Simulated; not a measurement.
Species: Kr2+. Configuration: [Ar] 3d10 4s2 4p4.

All-electron calculation, scalar-relativistic Kohn-Sham, revPBE, spin-polarised, spherical densities, point nucleus; open shells are filled with parallel spins first. Program: a radial shooting solver on a logarithmic mesh with Libxc functionals.

Energy parts (eV):
total: -75893.482
kinetic: 77632.737
electron-nucleus: -182211.526
Hartree: 31295.455
exchange-correlation: -2610.148

Orbitals (lengths in bohr, moments of r in powers of bohr; r(90%) holds 90 % of the orbital's charge):
| orbital | occ. | eigenvalue (eV) | r(90%) |
|---|---|---|---|
| 1s up | 1 | -14185.39 | 0.0742 |
| 1s down | 1 | -14185.22 | 0.0742 |
| 2s up | 1 | -1890.216 | 0.284 |
| 2s down | 1 | -1890.125 | 0.284 |
| 2p up | 3 | -1674.027 | 0.261 |
| 2p down | 3 | -1673.865 | 0.261 |
| 3s up | 1 | -289.5017 | 0.788 |
| 3s down | 1 | -289.3026 | 0.788 |
| 3p up | 3 | -220.6542 | 0.823 |
| 3p down | 3 | -220.4271 | 0.823 |
| 3d up | 5 | -106.8074 | 0.909 |
| 3d down | 5 | -106.5208 | 0.905 |
| 4s up | 1 | -46.9378 | 2.20 |
| 4s down | 1 | -44.7989 | 2.21 |
| 4p up | 3 | -31.8330 | 2.57 |
| 4p down | 1 | -29.7201 | 2.62 |
| 5s up | 0 | -12.8571 | 5.38 |
| 4d up | 0 | -12.6909 | 4.17 |
| 5s down | 0 | -12.2815 | 5.49 |
| 4d down | 0 | -11.3443 | 4.47 |

The highest occupied level is 4p down at -29.720 eV. The density falls to 0.001 e/bohr^3 at r = 3.47 bohr. Summed over all electrons, <r^2> = 25.65 bohr^2, which gives a Langevin (diamagnetic) susceptibility term of -20.3 x 10^-6 cm^3/mol. For comparison, the ionisation energy in NIST's Atomic Spectra Database is 35.84 eV (measured). In exact Kohn-Sham theory the highest level is minus the ionisation energy, but local and semilocal functionals leave it too shallow, through self-interaction and a potential that decays too fast; potentials with the right tail come closer. Spin moment in Bohr magnetons: 2.

The calculation behind this took 0.19 s of wall time on one thread (processor not recorded).
